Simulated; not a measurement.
Species: the einsteinium ion Es2+. Configuration: [Rn] 5f11 (the NIST ground configuration). All-electron calculation, Dirac Kohn-Sham, PBE, spin-unpolarised, spherical densities, point nucleus; open shells fill j = l - 1/2 first. Program: a radial shooting solver on a logarithmic mesh with Libxc functionals.

Normalised radial functions P(r) = r R(r) (large component), r in bohr:

| r | 6s1/2 | 6p3/2 | 5f5/2 |
|---|---|---|---|
| 0.001059 | 0.0896 | 0.0017 | 0.0000 |
| 0.001645 | 0.1121 | 0.0038 | 0.0000 |
| 0.002575 | 0.1338 | 0.0084 | 0.0000 |
| 0.003998 | 0.1458 | 0.0176 | 0.0000 |
| 0.006207 | 0.1338 | 0.0357 | 0.0000 |
| 0.009638 | 0.0780 | 0.0676 | 0.0002 |
| 0.01496 | -0.0336 | 0.1146 | 0.0010 |
| 0.02342 | -0.1704 | 0.1604 | 0.0045 |
| 0.03637 | -0.2038 | 0.1470 | 0.0183 |
| 0.05647 | 0.0046 | 0.0032 | 0.0647 |
| 0.08768 | 0.2872 | -0.2015 | 0.1874 |
| 0.1372 | 0.0682 | -0.1236 | 0.4050 |
| 0.2131 | -0.4094 | 0.2639 | 0.5291 |
| 0.3309 | 0.0925 | 0.1200 | 0.1940 |
| 0.5137 | 0.5632 | -0.4468 | -0.5634 |
| 0.8041 | -0.5119 | 0.0041 | -1.0128 |
| 1.248 | -1.0545 | 0.8208 | -0.8032 |
| 1.939 | -0.4801 | 0.7488 | -0.4024 |
| 3.01 | -0.0702 | 0.2625 | -0.1345 |
| 4.711 | -0.0022 | 0.0305 | -0.0244 |

6s1/2: eigenvalue -72.262 eV, 5 radial nodes at r = 0.0134, 0.0561, 0.145, 0.316, 0.676 bohr, <r> = 1.28 bohr, 90 % of the charge inside 1.82 bohr. 6p3/2: eigenvalue -35.841 eV, 4 radial nodes at r = 0.0568, 0.159, 0.360, 0.803 bohr, <r> = 1.70 bohr, 90 % of the charge inside 2.47 bohr. 5f5/2: eigenvalue -19.679 eV, 1 radial node at r = 0.375 bohr, <r> = 1.13 bohr, 90 % of the charge inside 1.82 bohr.

Run time: the run behind this took 0.28 s on one thread (processor not recorded).
